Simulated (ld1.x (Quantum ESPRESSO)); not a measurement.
Pu: ultrasoft pseudisation with PBEsol, scalar-relativistic reference atom.

ld1.x (Quantum ESPRESSO) 7.5 was run on this input:

```
&input
   title='Pu', zed=94., rel=1, dft='PBESOL', iswitch=3,
   config='[Rn] 5f6 6d0 7s1.5 7p0',
   nld=4, rlderiv=5.10, eminld=-6.0, emaxld=5.0, deld=0.02
 /
 &inputp
   pseudotype=3, tm=.true., lloc=-2, rcloc=3.95,
   nlcc=.false.,
   which_augfun='PSQ', rmatch_augfun_nc=.true.,
   file_pseudopw='Pu.UPF', file_wfcaegen='ae.wfc', file_wfcncgen='nc.wfc', file_beta='beta', file_chi='chi', file_wfcusgen='us.wfc'
 /
8
6S  1  0   2.00   0.00  1.90  2.10  0.0
7S  2  0   1.50   0.00  1.90  2.10  0.0
6P  2  1   6.00   0.00  2.85  3.35  0.0
7P  3  1   0.00   0.00  2.85  3.35  0.0
6D  3  2   0.00   0.00  3.50  4.70  0.0
6D  3  2   0.00   0.20  3.50  4.70  0.0
5F  4  3   6.00   0.00  1.35  1.45  0.0
5F  4  3   0.00   2.75  1.35  1.45  0.0
 &test
   configts(1)='5f6 6s2 6p6 6d0 7s1.5 7p0'
 /
```

Command:

```bash
ld1.x < Pu.in > Pu.out
```

Output (shortened: banner, matrices, multipoles, cross overlaps and the repeated all-electron block are left out):

```
Program LD1 v.7.5
     --------------------------- All-electron run ----------------------------

     Pu
     scalar relativistic calculation

     atomic number is 94.00
     dft =PBESOL   lsd =0 sic =0 latt =0  beta=0.20 tr2=1.0E-14
     Exchange-correlation= PBESOL
                           (   1   4  10   8   0   0   0)
     mesh =1293 r(mesh) = 100.15362 a.u. xmin = -7.00 dx = 0.01250
     1 Ry =  13.60569312 eV, c = 137.03599908

     n l     nl                  e(Ry)          e(Ha)          e(eV)
     1 0     1S 1( 2.00)     -8994.3367     -4497.1683   -122374.1850
     2 0     2S 1( 2.00)     -1695.7002      -847.8501    -23071.1763
     2 1     2P 1( 6.00)     -1396.7936      -698.3968    -19004.3455
     3 0     3S 1( 2.00)      -431.1577      -215.5789     -5866.1995
     3 1     3P 1( 6.00)      -348.6862      -174.3431     -4744.1178
     4 0     4S 1( 2.00)      -111.2906       -55.6453     -1514.1856
     4 1     4P 1( 6.00)       -84.3943       -42.1972     -1148.2431
     3 2     3D 1(10.00)      -279.8128      -139.9064     -3807.0472
     5 0     5S 1( 2.00)       -25.0087       -12.5044      -340.2611
     5 1     5P 1( 6.00)       -16.5989        -8.2995      -225.8401
     4 2     4D 1(10.00)       -58.2500       -29.1250      -792.5318
     6 0     6S 1( 2.00)        -3.8258        -1.9129       -52.0528
     5 2     5D 1(10.00)        -8.0008        -4.0004      -108.8563
     4 3     4F 1(14.00)       -30.8275       -15.4137      -419.4289
     6 1     6P 1( 6.00)        -1.8665        -0.9333       -25.3950
     5 3     5F 1( 6.00)        -0.3630        -0.1815        -4.9392
     6 2     6D 1( 0.00)        -0.2916        -0.1458        -3.9668
     7 0     7S 1( 1.50)        -0.4658        -0.2329        -6.3377
     7 1     7P 1( 0.00)        -0.2123        -0.1061        -2.8880

     final scf error:  7.3E-16 reached in  34 iterations

     Etot =  -59127.675119 Ry,  -29563.837560 Ha, -804473.002747 eV

     Ekin =   70303.123612 Ry,   35151.561806 Ha,  956522.725455 eV
     Encl = -150390.535444 Ry,  -75195.267722 Ha,-2046167.473854 eV
     Eh   =   21927.220053 Ry,   10963.610026 Ha,  298335.027080 eV
     Exc  =    -967.483340 Ry,    -483.741670 Ha,  -13163.281428 eV

     normalization and overlap integrals

     s(1S/1S) =  1.000000  <r> =   0.0132  <r2> =    0.0002  r(max) =   0.0078
     s(2S/2S) =  1.000000  <r> =   0.0554  <r2> =    0.0037  r(max) =   0.0465
     s(2P/2P) =  1.000000  <r> =   0.0520  <r2> =    0.0033  r(max) =   0.0400
     s(3S/3S) =  1.000000  <r> =   0.1431  <r2> =    0.0235  r(max) =   0.1329
     s(3P/3P) =  1.000000  <r> =   0.1479  <r2> =    0.0254  r(max) =   0.1362
     s(4S/4S) =  1.000000  <r> =   0.3092  <r2> =    0.1078  r(max) =   0.2957
     s(4P/4P) =  1.000000  <r> =   0.3342  <r2> =    0.1267  r(max) =   0.3148
     s(3D/3D) =  1.000000  <r> =   0.1347  <r2> =    0.0212  r(max) =   0.1115
     s(5S/5S) =  1.000000  <r> =   0.6388  <r2> =    0.4561  r(max) =   0.6106
     s(5P/5P) =  1.000000  <r> =   0.7209  <r2> =    0.5832  r(max) =   0.6748
     s(4D/4D) =  1.000000  <r> =   0.3463  <r2> =    0.1379  r(max) =   0.3188
     s(6S/6S) =  1.000000  <r> =   1.4158  <r2> =    2.2412  r(max) =   1.2927
     s(5D/5D) =  1.000000  <r> =   0.8435  <r2> =    0.8082  r(max) =   0.7647
     s(4F/4F) =  1.000000  <r> =   0.3405  <r2> =    0.1354  r(max) =   0.2744
     s(6P/6P) =  1.000000  <r> =   1.7761  <r2> =    3.5600  r(max) =   1.5593
     s(5F/5F) =  1.000000  <r> =   1.4259  <r2> =    2.6219  r(max) =   0.9942
     s(6D/6D) =  1.000000  <r> =   3.2895  <r2> =   12.9648  r(max) =   2.4150
     s(7S/7S) =  1.000000  <r> =   3.9108  <r2> =   17.2243  r(max) =   3.3845
     s(7P/7P) =  1.000000  <r> =   5.5665  <r2> =   35.0794  r(max) =   4.7432

     ------------------------ End of All-electron run ------------------------

     --------------------- Generating US pseudopotential ---------------------

      Generating local potential from pseudized AE potential:
      Matching radius rcloc =   3.9500
      Enforcing V''(0)=0 (lloc=-2)

      Local pseudo, rcloc= 3.982 Estimated cut-off energy=     1.91 Ry
      Wfc-us  6S rcutus= 2.079  Estimated cut-off energy=    12.59 Ry
      Wfc-us  7S rcutus= 2.079  Estimated cut-off energy=    24.56 Ry
      Wfc-us  6P rcutus= 3.342  Estimated cut-off energy=     7.93 Ry
      Wfc-us  7P rcutus= 3.342  Estimated cut-off energy=    14.85 Ry
      Wfc-us  6D rcutus= 4.743  Estimated cut-off energy=     5.24 Ry
      Wfc-us  6D rcutus= 4.743  Estimated cut-off energy=     9.60 Ry
      Wfc-us  5F rcutus= 1.465  Estimated cut-off energy=    73.00 Ry
      Wfc-us  5F rcutus= 1.465  Estimated cut-off energy=   104.51 Ry

     Q pseudized with Bessel functions
     Expected ecutrho=     327.5521 due to l1=  3   l2=  3

     ------------------- End of pseudopotential generation -------------------

     Computing logarithmic derivative in   5.08083
     Computing logarithmic derivative in   5.08083
     Computing the partial wave expansion
     R is outside the sphere for l=    0 j= 0.00
     R is outside the sphere for l=    0 j= 0.00
     R is outside the sphere for l=    1 j= 0.00
     R is outside the sphere for l=    1 j= 0.00
     R is outside the sphere for l=    2 j= 0.00
     R is outside the sphere for l=    2 j= 0.00
     R is outside the sphere for l=    3 j= 0.00
     R is outside the sphere for l=    3 j= 0.00

     ---------------------- Testing the pseudopotential ----------------------

     Pu
     scalar relativistic calculation

     atomic number is 94.00   valence charge is 16.00
     dft =PBESOL   lsd =0 sic =0 latt =0  beta=0.20 tr2=1.0E-14
     mesh =1293 r(mesh) = 100.15362 xmin = -7.00 dx = 0.01250

     n l     nl             e AE (Ry)        e PS (Ry)    De AE-PS (Ry)
     4 3     5F   1( 6.00)       -0.36302       -0.36301       -0.00002
     1 0     6S   1( 2.00)       -3.82581       -3.82579       -0.00002
     2 1     6P   1( 6.00)       -1.86650       -1.86649       -0.00001
     3 2     6D   1( 0.00)       -0.29155       -0.29155       -0.00000
     2 0     7S   1( 1.50)       -0.46581       -0.46581       -0.00000
     3 1     7P   1( 0.00)       -0.21226       -0.21226        0.00000

     eps = 1.3E-15  iter = 53

     Etot =  -59127.675119 Ry,  -29563.837560 Ha, -804473.002747 eV
     Etotps =  -145.526057 Ry,     -72.763029 Ha,   -1979.982877 eV

     Ekin =      60.322432 Ry,      30.161216 Ha,     820.728495 eV
     Encl =    -255.441784 Ry,    -127.720892 Ha,   -3475.462528 eV
     Ehrt =     128.702539 Ry,      64.351270 Ha,    1751.087252 eV
     Ecxc =     -15.915726 Ry,      -7.957863 Ha,    -216.544482 eV
     Epseu=     -63.193518 Ry,     -31.596759 Ha,    -859.791615 eV

     ---------------------- End of pseudopotential test ----------------------
```

Generation and configuration tests took about 7.4 s on one core of a shared server CPU.

Transferability test of the new file with ld1.x, input:

```
&input
   title='Pu', zed=94., rel=1, dft='PBESOL', iswitch=2,
   config='[Rn] 5f6 6d0 7s1.5 7p0'
 /
 &test
   file_pseudo='Pu.UPF', nconf=8,
   configts(1)='5f6 6s2 6p6 6d0 7s1.5 7p0',
   configts(2)='5f6 6s2 6p6 6d0 7s2 7p0',
   configts(3)='5f6 6s2 6p6 6d0 7s1 7p0',
   configts(4)='5f6 6s2 6p6 6d0 7s0 7p0',
   configts(5)='5f6 6s2 6p6 6d1 7s0 7p0',
   configts(6)='5f4 6s2 6p6 6d0 7s0 7p0',
   configts(7)='5f6 6s2 6p6 6d0 7s0 7p1',
   configts(8)='5f5 6s2 6p6 6d1 7s1 7p0'
 /
```

```bash
ld1.x < Pu.test.in > Pu.test.out
```

Pseudopotential blocks of its output, shortened (energy terms left out; the distinct warnings before each block abridged to one line each):

```
     ---------------------- Testing the pseudopotential ----------------------

     n l     nl             e AE (Ry)        e PS (Ry)    De AE-PS (Ry)
     4 3     5F   1( 6.00)       -0.36302       -0.36301       -0.00002
     1 0     6S   1( 2.00)       -3.82581       -3.82579       -0.00002
     2 1     6P   1( 6.00)       -1.86650       -1.86649       -0.00001
     3 2     6D   1( 0.00)       -0.29155       -0.29155       -0.00000
     2 0     7S   1( 1.50)       -0.46581       -0.46581       -0.00000
     3 1     7P   1( 0.00)       -0.21226       -0.21226        0.00000

     eps = 8.1E-15  iter = 12

     Etot =  -59127.675119 Ry,  -29563.837560 Ha, -804473.002749 eV
     Etotps =  -145.526057 Ry,     -72.763029 Ha,   -1979.982879 eV

     ---------------------- End of pseudopotential test ----------------------

          Warning: n=1, l=0 expected 0 nodes, found 1
     ---------------------- Testing the pseudopotential ----------------------

     n l     nl             e AE (Ry)        e PS (Ry)    De AE-PS (Ry)
     4 3     5F   1( 6.00)       -0.14679       -0.14668       -0.00012
     1 0     6S   1( 2.00)       -3.60735       -3.60704       -0.00031
     2 1     6P   1( 6.00)       -1.64737       -1.64772        0.00036
     3 2     6D   1( 0.00)       -0.09846       -0.09828       -0.00018
     2 0     7S   1( 2.00)       -0.28542       -0.28536       -0.00006
     3 1     7P   1( 0.00)       -0.06868       -0.06809       -0.00059

     eps = 5.4E-15  iter = 93

     Etot =  -59127.862221 Ry,  -29563.931110 Ha, -804475.548392 eV
     Etotps =  -145.713344 Ry,     -72.856672 Ha,   -1982.531046 eV
     dEtot_ae =      -0.187101 Ry
     dEtot_ps =      -0.187287 Ry,   Delta E=       0.000185 Ry

     ---------------------- End of pseudopotential test ----------------------

          ---------------------- Testing the pseudopotential ----------------------

     n l     nl             e AE (Ry)        e PS (Ry)    De AE-PS (Ry)
     4 3     5F   1( 6.00)       -0.59880       -0.59897        0.00017
     1 0     6S   1( 2.00)       -4.06440       -4.06464        0.00024
     2 1     6P   1( 6.00)       -2.10505       -2.10460       -0.00045
     3 2     6D   1( 0.00)       -0.50167       -0.50165       -0.00002
     2 0     7S   1( 1.00)       -0.65646       -0.65652        0.00006
     3 1     7P   1( 0.00)       -0.36812       -0.36933        0.00122

     eps = 9.7E-15  iter = 51

     Etot =  -59127.395145 Ry,  -29563.697573 Ha, -804469.193511 eV
     Etotps =  -145.245831 Ry,     -72.622915 Ha,   -1976.170198 eV
     dEtot_ae =       0.279974 Ry
     dEtot_ps =       0.280227 Ry,   Delta E=      -0.000253 Ry

     ---------------------- End of pseudopotential test ----------------------

          Warning: convergence not achieved
     ---------------------- Testing the pseudopotential ----------------------

     n l     nl             e AE (Ry)        e PS (Ry)    De AE-PS (Ry)
     4 3     5F   1( 6.00)       -1.11927       -1.12007        0.00080
     1 0     6S   1( 2.00)       -4.59218       -4.59245        0.00028
     2 1     6P   1( 6.00)       -2.62945       -2.62763       -0.00182
     3 2     6D   1( 0.00)       -0.96226       -0.96167       -0.00060
     2 0     7S   1( 0.00)       -1.06245       -1.06241       -0.00004
     3 1     7P   1( 0.00)       -0.70214       -0.70753        0.00538  !

     eps = 2.9E-13  iter =201

     Etot =  -59126.538977 Ry,  -29563.269488 Ha, -804457.544744 eV
     Etotps =  -144.388979 Ry,     -72.194490 Ha,   -1964.512141 eV
     dEtot_ae =       1.136142 Ry
     dEtot_ps =       1.137078 Ry,   Delta E=      -0.000936 Ry

     ---------------------- End of pseudopotential test ----------------------

          ---------------------- Testing the pseudopotential ----------------------

     n l     nl             e AE (Ry)        e PS (Ry)    De AE-PS (Ry)
     4 3     5F   1( 6.00)       -0.52126       -0.52456        0.00330
     1 0     6S   1( 2.00)       -3.98143       -3.98141       -0.00002
     2 1     6P   1( 6.00)       -2.02778       -2.02890        0.00112
     3 2     6D   1( 1.00)       -0.44867       -0.44855       -0.00011
     2 0     7S   1( 0.00)       -0.61335       -0.61431        0.00096
     3 1     7P   1( 0.00)       -0.33966       -0.33756       -0.00210

     eps = 7.8E-15  iter = 89

     Etot =  -59127.235422 Ry,  -29563.617711 Ha, -804467.020364 eV
     Etotps =  -145.085316 Ry,     -72.542658 Ha,   -1973.986280 eV
     dEtot_ae =       0.439697 Ry
     dEtot_ps =       0.440742 Ry,   Delta E=      -0.001045 Ry

     ---------------------- End of pseudopotential test ----------------------
```

The test run then stopped with an error in chargeps: “negative rho”.
